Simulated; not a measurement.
Cf, configuration [Xe] 4f14 5d10 5f12 6p6 7s2 (not the ground configuration). All-electron calculation, Dirac Kohn-Sham, PBE, spin-unpolarised, spherical densities, finite nucleus; open shells are shared between the two j in proportion to 2j + 1; Fermi nuclear charge, rms radius 5.84 fm (estimated from 0.836 A^(1/3) + 0.57 fm). Program: a radial shooting solver on a logarithmic mesh with Libxc functionals.

Normalised radial functions P(r) = r R(r) (large component), r in bohr:

r,5d5/2,6p3/2,5f7/2
0.0009719,0.0000,0.0014,0.0000
0.001141,0.0000,0.0019,0.0000
0.001349,0.0000,0.0025,0.0000
0.001583,0.0001,0.0034,0.0000
0.001858,0.0001,0.0045,0.0000
0.00218,0.0002,0.0060,0.0000
0.002559,0.0003,0.0079,0.0000
0.003003,0.0005,0.0104,0.0000
0.003524,0.0007,0.0137,0.0000
0.004135,0.0012,0.0179,0.0000
0.004853,0.0018,0.0232,0.0000
0.005695,0.0028,0.0300,0.0000
0.006736,0.0044,0.0389,0.0000
0.007905,0.0068,0.0493,0.0001
0.009277,0.0103,0.0618,0.0001
0.01089,0.0156,0.0765,0.0002
0.01278,0.0235,0.0932,0.0004
0.01499,0.0348,0.1112,0.0007
0.01759,0.0511,0.1295,0.0013
0.02065,0.0740,0.1462,0.0022
0.02423,0.1052,0.1588,0.0038
0.02843,0.1467,0.1636,0.0065
0.03337,0.1997,0.1565,0.0109
0.03947,0.2678,0.1317,0.0186
0.04632,0.3420,0.0885,0.0302
0.05436,0.4187,0.0263,0.0478
0.06379,0.4863,-0.0503,0.0738
0.07485,0.5277,-0.1299,0.1107
0.08784,0.5213,-0.1947,0.1603
0.1031,0.4454,-0.2233,0.2232
0.121,0.2860,-0.1964,0.2970
0.142,0.0464,-0.1066,0.3746
0.1666,-0.2428,0.0327,0.4439
0.1971,-0.5345,0.1906,0.4886
0.2313,-0.7174,0.2944,0.4835
0.2714,-0.7299,0.2992,0.4137
0.3185,-0.5308,0.1815,0.2704
0.3737,-0.1386,-0.0331,0.0588
0.4386,0.3631,-0.2704,-0.1991
0.5147,0.8486,-0.4329,-0.4676
0.604,1.1934,-0.4407,-0.7046
0.7088,1.3214,-0.2695,-0.8730
0.8318,1.2334,0.0360,-0.9532
0.9761,0.9968,0.3843,-0.9472
1.155,0.6908,0.6906,-0.8686
1.355,0.4261,0.8579,-0.7513
1.59,0.2295,0.8844,-0.6168
1.866,0.1069,0.7924,-0.4835
2.19,0.0424,0.6293,-0.3637
2.57,0.0141,0.4463,-0.2637
3.016,0.0038,0.2831,-0.1850
3.539,0.0008,0.1598,-0.1259
4.153,0.0001,0.0794,-0.0828
4.873,0.0000,0.0341,-0.0521
5.765,0.0000,0.0116,-0.0303
6.765,0.0000,0.0034,-0.0170
7.939,0.0000,0.0008,-0.0088
9.316,0.0000,0.0001,-0.0042
10.93,0.0000,0.0000,-0.0018
12.83,0.0000,0.0000,-0.0006

5d5/2: eigenvalue -119.77 eV, 2 radial nodes at r = 0.146, 0.391 bohr, <r> = 0.788 bohr, 90 % of the charge inside 1.15 bohr. 6p3/2: eigenvalue -21.634 eV, 4 radial nodes at r = 0.0576, 0.161, 0.366, 0.818 bohr, <r> = 1.74 bohr, 90 % of the charge inside 2.54 bohr. 5f7/2: eigenvalue -2.993 eV, 1 radial node at r = 0.388 bohr, <r> = 1.26 bohr, 90 % of the charge inside 2.08 bohr.

Timing: the run behind this took 0.23 s on one thread (processor not recorded).
